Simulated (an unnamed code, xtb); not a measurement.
One start relaxed at several levels (xtb for GFN2-xTB, else the unnamed code in def2-TZVP; the unnamed code runs restricted): H8O2Si3 (intended: SMILES O[Si](O)([SiH3])[SiH3]), H7 moved onto O1.

```xyz
13

O      1.8535     0.3832     0.5042
Si     0.4894    -0.2102    -0.3519
O      1.0126    -1.0581    -1.7498
Si    -0.8076     1.5036    -0.9560
Si    -0.6823    -1.5815     0.9655
H      2.3921    -0.4226     0.7078
H      1.8317     1.3960     0.3858
H     -0.0431     2.4142    -1.8207
H     -1.2552     2.2214     0.2466
H     -1.9763     0.9920    -1.6870
H     -1.8499    -2.0833     0.2262
H     -1.1324    -0.8446     2.1554
H      0.1674    -2.7098     1.3738
```
Charge 0, spin multiplicity 1.

Bonds lost and formed are counted against the intended structure, not the start: at all three levels H7 stays on O1, leaving water attached to the central Si of O=Si(SiH3)2. Bonds are judged by distance (1.2 times the sum of covalent radii, 1.32 for bridging hydrogen, 1.5 where pieces are held stiffly; atoms across a flat four-ring of two O, N, S or halogen bridges, and doubly bridged s-block atoms, are not joined).

```tsv
level	first stationary point	lowering from it (kcal/mol)	final structure	point group	O–Si bonds (Å)	Si–Si bonds (Å)	O–H bonds (Å)	lowest mode (cm⁻¹)	rough cost (core-s, shared machine)
GFN2-xTB	minimum	0.0	complex of H6OSi3 + H2O (closest contact O···Si 2.5 Å), O.O=[Si]([SiH3])[SiH3]	C1	1.520	2.313 to 2.316	0.960 to 0.961	29	-
PBE	minimum	0.0	lost O–H; formed O–H (bonds: 2 H–O, 6 H–Si, 2 O–Si, 2 Si–Si)	C1	1.564 to 2.080	2.370 to 2.382	0.978 to 0.999	47	500
B3LYP (VWN5)	minimum	0.0	lost O–H; formed O–H (bonds: 2 H–O, 6 H–Si, 2 O–Si, 2 Si–Si)	C1	[?]	[?]	[?]	40	1000
```

**Question.** Estimate the withheld B3LYP (VWN5) entries.

**Answer.** 
- B3LYP (VWN5), O–Si bonds (Å): 1.545 to 2.088
- B3LYP (VWN5), Si–Si bonds (Å): 2.369 to 2.382
- B3LYP (VWN5), O–H bonds (Å): 0.969 to 0.981

GFN2-xTB: Another start of this set ends 24.3 kcal/mol lower at this level (the intended structure, SMILES O[Si](O)([SiH3])[SiH3]; C1).
PBE: Another start of this set ends 43.0 kcal/mol lower at this level (the intended structure, SMILES O[Si](O)([SiH3])[SiH3]; Cs).
B3LYP (VWN5): Another start of this set ends 47.2 kcal/mol lower at this level (the intended structure, SMILES O[Si](O)([SiH3])[SiH3]; Cs).
